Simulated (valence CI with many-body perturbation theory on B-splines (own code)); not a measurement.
Hyperfine factors and g values of Ra LXXXIV

Computed by valence CI with perturbative core correlation (CI+MBPT): three valence electrons over a frozen Dirac-Fock core [He], radial functions for each j: 11 s, 11 p, 9 d, 7 f, 5 g, 2 h, 1 i, with the one-electron correlation potential Σ1 (screened to all orders), the two-electron term Σ2, the three-electron term Σ3, Breit, model QED; selected single and double excitations, second order for the rest (own B-spline code, finite nucleus).

No measured spectrum was set against this ion. As an estimate, large intervals hold to a few tenths of a per cent, small ones and those within an open d or f shell to about a per cent.

A/g_I is the dipole constant over the nuclear g factor μ/I (μ in nuclear magnetons, uniformly magnetised nucleus), B/Q the quadrupole constant per barn. Both hold the static response of the core; the bare values leave it out. Large factors of s and p1/2 electrons are usually good to 5 to 10 %; those of open d and f shells near neutrality can be off by tens of per cent, and small factors of p3/2, d and f electrons come from cancelling terms and can be off by a factor of two or in sign, in half-filled shells by more. B is blank for J = 1/2, where it vanishes, and for nearly pure S terms. Energies count from the lowest level.

Levels are named by their leading jj configuration (3d3/2^4 stands for four electrons in 3d with j = 3/2), which in mixed levels can hold well under half, so a name can repeat and another be missing. Letters in brackets count levels of one name in rising energy.

| Level | E (eV) | g | A/g_I (MHz) | A/g_I bare | B/Q (MHz/b) | B/Q bare |
| --- | --- | --- | --- | --- | --- | --- |
| (2s^2 2p1/2) J=1/2 | 0 | 0.590 | 1.88e+07 | 1.88e+07 |  |  |
| (2s 2p1/2^2) J=1/2 | 372 | 1.968 | 5.49e+07 | 5.44e+07 |  |  |
| (2s^2 2p3/2) J=3/2 | 3292 | 1.281 | 1510000 | 1540000 | 3100000 | 3110000 |
| (2s 2p1/2 2p3/2) J=3/2 [a] | 3557 | 1.595 | 1.25e+07 | 1.24e+07 | 2430000 | 2430000 |
| (2s 2p1/2 2p3/2) J=5/2 | 3600 | 1.279 | 1.57e+07 | 1.56e+07 | 2840000 | 2850000 |
| (2s 2p1/2 2p3/2) J=1/2 | 3697 | 1.276 | -2.21e+07 | -2.18e+07 |  |  |
| (2s 2p1/2 2p3/2) J=3/2 [b] | 3697 | 0.961 | -52200 | 32100 | 1460000 | 1470000 |
| (2p1/2^2 2p3/2) J=3/2 | 4079 | 1.288 | 1420000 | 1490000 | 3020000 | 3030000 |
| (2s 2p3/2^2) J=5/2 | 6867 | 1.403 | 1.23e+07 | 1.22e+07 | 245000 | 245000 |
| (2s 2p3/2^2) J=1/2 | 7007 | 1.908 | 5.53e+07 | 5.48e+07 |  |  |
| (2s 2p3/2^2) J=3/2 | 7008 | 1.152 | -9280000 | -9110000 | -197000 | -197000 |
| (2p1/2 2p3/2^2) J=3/2 | 7306 | 1.419 | -2050000 | -1960000 | 98300 | 98400 |
| (2p1/2 2p3/2^2) J=5/2 | 7327 | 1.143 | 4930000 | 4970000 | -7460 | -7470 |
| (2p1/2 2p3/2^2) J=1/2 | 7404 | 0.590 | 1.89e+07 | 1.88e+07 |  |  |
| (2p3/2^3) J=3/2 | 10653 | 1.274 | 1460000 | 1520000 | -3140000 | -3140000 |
| (2s^2 3s) J=1/2 | 16135 | 1.970 | 1.64e+07 | 1.62e+07 |  |  |
| (2s^2 3p1/2) J=1/2 | 16254 | 0.644 | 5760000 | 5750000 |  |  |
| (2s 2p1/2 3s) J=1/2 [a] | 16385 | 2.343 | 3.20e+07 | 3.17e+07 |  |  |
| (2s 2p1/2 3s) J=3/2 | 16417 | 1.503 | 3.02e+07 | 2.99e+07 | -155000 | -156000 |
| (2s 2p1/2 3s) J=1/2 [b] | 16460 | 0.652 | 2.82e+07 | 2.80e+07 |  |  |
| (2s 2p1/2 3p1/2) J=1/2 [a] | 16485 | 0.242 | -2730000 | -2630000 |  |  |
| (2s 2p1/2 3p1/2) J=3/2 | 16517 | 1.058 | 2.67e+07 | 2.65e+07 | -151000 | -151000 |
| (2s 2p1/2 3p1/2) J=1/2 [b] | 16582 | 1.874 | 5.60e+07 | 5.55e+07 |  |  |
| (2p1/2^2 3s) J=1/2 | 16823 | 1.973 | 1.59e+07 | 1.58e+07 |  |  |
| (2p1/2^2 3p1/2) J=1/2 | 16915 | 0.634 | 5820000 | 5800000 |  |  |
| (2s^2 3p3/2) J=3/2 | 17226 | 1.311 | 470000 | 482000 | 986000 | 987000 |
| (2s^2 3d3/2) J=3/2 | 17297 | 0.777 | 294000 | 294000 | 191000 | 192000 |
| (2s 2p1/2 3p3/2) J=3/2 [a] | 17475 | 1.377 | 2320000 | 2310000 | 971000 | 972000 |
| (2s 2p1/2 3p3/2) J=5/2 | 17507 | 1.283 | 1.37e+07 | 1.36e+07 | 780000 | 781000 |
| (2s 2p1/2 3p3/2) J=3/2 [b] | 17517 | 1.231 | 8380000 | 8340000 | 319000 | 319000 |
| (2s 2p1/2 3p3/2) J=1/2 | 17521 | 1.337 | -2.39e+07 | -2.37e+07 |  |  |
| (2s 2p1/2 3d3/2) J=3/2 [a] | 17532 | 0.576 | -4420000 | -4360000 | 186000 | 187000 |
| (2s^2 3d5/2) J=5/2 | 17546 | 1.190 | 1570000 | 1560000 | 263000 | 264000 |
| (2s 2p1/2 3d3/2) J=5/2 | 17568 | 0.979 | 1.50e+07 | 1.49e+07 | 48700 | 49600 |
| (2s 2p1/2 3d3/2) J=3/2 [b] | 17588 | 1.118 | 1.47e+07 | 1.46e+07 | 150000 | 150000 |
| (2s 2p1/2 3d3/2) J=1/2 | 17592 | 0.446 | -2.43e+07 | -2.41e+07 |  |  |
| (2s 2p1/2 3d5/2) J=5/2 [a] | 17786 | 1.287 | 3250000 | 3210000 | 205000 | 206000 |
| (2s 2p1/2 3d5/2) J=7/2 | 17820 | 1.205 | 1.07e+07 | 1.06e+07 | 47500 | 48600 |
| (2s 2p1/2 3d5/2) J=3/2 | 17833 | 1.139 | -1.37e+07 | -1.36e+07 | 151000 | 152000 |
| (2s 2p1/2 3d5/2) J=5/2 [b] | 17834 | 1.074 | 1250000 | 1260000 | 282000 | 283000 |

Time and hardware: the run behind this took 1.8 min on one thread of AMD EPYC 9R14 (Zen 4). The host was shared with other jobs, which can slow a run.
